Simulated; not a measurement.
One geometry of C₁₅H₂₁LaO₃S₃⁺, that is fac-La(sacac)3 with one electron fewer, several levels of theory.

```yaml
crystal:
  periodic: [false, false, false]
  atoms:
    - {symbol: La, position_ang: [0.100580, 0.096876, -0.100205]}
    - {symbol: S, position_ang: [0.015601, -0.490596, 2.785501]}
    - {symbol: C, position_ang: [1.461001, -0.111098, 3.622472]}
    - {symbol: C, position_ang: [1.460490, -0.536581, 5.075599]}
    - {symbol: C, position_ang: [2.617337, 0.535710, 3.147482]}
    - {symbol: C, position_ang: [2.881897, 1.059761, 1.858107]}
    - {symbol: C, position_ang: [4.190454, 1.773082, 1.604255]}
    - {symbol: O, position_ang: [2.078734, 0.987073, 0.863797]}
    - {symbol: H, position_ang: [2.366293, -0.196650, 5.615074]}
    - {symbol: H, position_ang: [0.560709, -0.144783, 5.591109]}
    - {symbol: H, position_ang: [1.398798, -1.642519, 5.144093]}
    - {symbol: H, position_ang: [3.421624, 0.680764, 3.885190]}
    - {symbol: H, position_ang: [4.857824, 1.781966, 2.485436]}
    - {symbol: H, position_ang: [3.982113, 2.818846, 1.295817]}
    - {symbol: H, position_ang: [4.712917, 1.291575, 0.752166]}
    - {symbol: S, position_ang: [-2.783769, 0.006139, 0.493110]}
    - {symbol: C, position_ang: [-3.624016, 1.451257, 0.119408]}
    - {symbol: C, position_ang: [-5.076322, 1.447151, 0.547668]}
    - {symbol: C, position_ang: [-3.152494, 2.609845, -0.525858]}
    - {symbol: C, position_ang: [-1.864709, 2.877672, -1.052231]}
    - {symbol: C, position_ang: [-1.613852, 4.189502, -1.760476]}
    - {symbol: O, position_ang: [-0.869034, 2.075789, -0.983985]}
    - {symbol: H, position_ang: [-5.618455, 2.352116, 0.209715]}
    - {symbol: H, position_ang: [-5.590780, 0.546582, 0.156310]}
    - {symbol: H, position_ang: [-5.142313, 1.384536, 1.653718]}
    - {symbol: H, position_ang: [-3.891784, 3.413306, -0.667256]}
    - {symbol: H, position_ang: [-2.498643, 4.851983, -1.773447]}
    - {symbol: H, position_ang: [-1.296343, 3.985936, -2.804355]}
    - {symbol: H, position_ang: [-0.768392, 4.715790, -1.271318]}
    - {symbol: S, position_ang: [-0.488120, -2.786732, -0.008962]}
    - {symbol: C, position_ang: [-0.113836, -3.626837, -1.453892]}
    - {symbol: C, position_ang: [-0.538276, -5.080379, -1.448339]}
    - {symbol: C, position_ang: [0.528676, -3.154275, -2.613561]}
    - {symbol: C, position_ang: [1.050164, -1.865011, -2.883359]}
    - {symbol: C, position_ang: [1.754918, -1.612687, -4.196741]}
    - {symbol: O, position_ang: [0.980849, -0.869171, -2.081693]}
    - {symbol: H, position_ang: [-0.195548, -5.623391, -2.350977]}
    - {symbol: H, position_ang: [-0.149251, -5.591920, -0.545067]}
    - {symbol: H, position_ang: [-1.644487, -5.148903, -1.390110]}
    - {symbol: H, position_ang: [0.671385, -3.893757, -3.416624]}
    - {symbol: H, position_ang: [1.775767, -2.499873, -4.855758]}
    - {symbol: H, position_ang: [2.795672, -1.283656, -3.995702]}
    - {symbol: H, position_ang: [1.256631, -0.774428, -4.726124]}
basis:
  gaussian: {orbitals: def2-TZVP, fitting: {mean_field: def2-universal-jkfit}}
total_charge: 1
magnetization: {spin_polarized: true, initial_magnetization: 1}
hamiltonian: {xc: pbe0, dispersion: d4}
scf: {omitted_lower_state_checks: [starts]}
output: {orbitals: {seedname: orbitals}}
```

The file start.molden holds the orbitals of an earlier run on this structure, at another level or in another basis.

```sh
$ dft run in.yaml --threads 2 --pin off --events-out ev --progress --plain --max-ram 32768MiB --backend cuda --devices 0, --max-vram 18GiB
```

Output, abridged:

```
Functional definition: PBE0
2345 factors; integrals over basis functions are off by at most 8.7e-1 eV
mean field evaluation 1: about -55326.5620 eV, gradient 1.0e2 eV
mean field evaluation 2: about -55045.1891 eV, gradient 2.5e2 eV
mean field evaluation 4: about -55363.1150 eV, gradient 4.7e1 eV
mean field evaluation 8: about -55375.9020 eV, gradient 2.8e0 eV
mean field evaluation 16: about -55375.9681 eV, gradient 6.8e-2 eV
mean field evaluation 32: about -55375.9684 eV, gradient 1.7e-4 eV
mean field -55375.96836598 eV, -2035.0293022704 hartree, gradient 1.1e-5 eV, S^2 0.772460; 0 other end points of the search recorded, 0 dependent functions left out
reference -55375.96844075 eV, -2035.0293050181 hartree; 97, 96 occupied and 738, 739 virtual orbitals, 2345 factors
Total energy: -55377.28855964 eV, -2035.0778184926 hartree
Checks for a lower state left out: starts
```

Hardware: 2 threads of AMD EPYC 7R13 on a shared host and a share (18 GiB) of an NVIDIA H100 80GB HBM3. Wall time 31 s, peak host memory 1.6 GiB.

The first input with `gaussian: {orbitals: def2-SVP, fitting: {mean_field: def2-universal-jkfit}, initial_orbitals: start.molden}`, `hamiltonian: {xc: {name: LC-wPBE, parameters: {omega: 0.3/bohr}}}` (abridged; 21 s):

```
Functional definition: LC-wPBE
mean field -55351.42294711 eV, -2034.1272747643 hartree, gradient 8.3e-6 eV, S^2 0.808212
Total energy: -55351.42294715 eV, -2034.1272747656 hartree
Checks for a lower state left out: starts
```

Geometry: PBE-D4/def2-SVP, that of the neutral singlet.

In the def2 sets La takes a core potential; there is no spin–orbit coupling. Single mean-field runs in def2-SVP, def2-TZVP are fitted with def2-universal-jkfit.
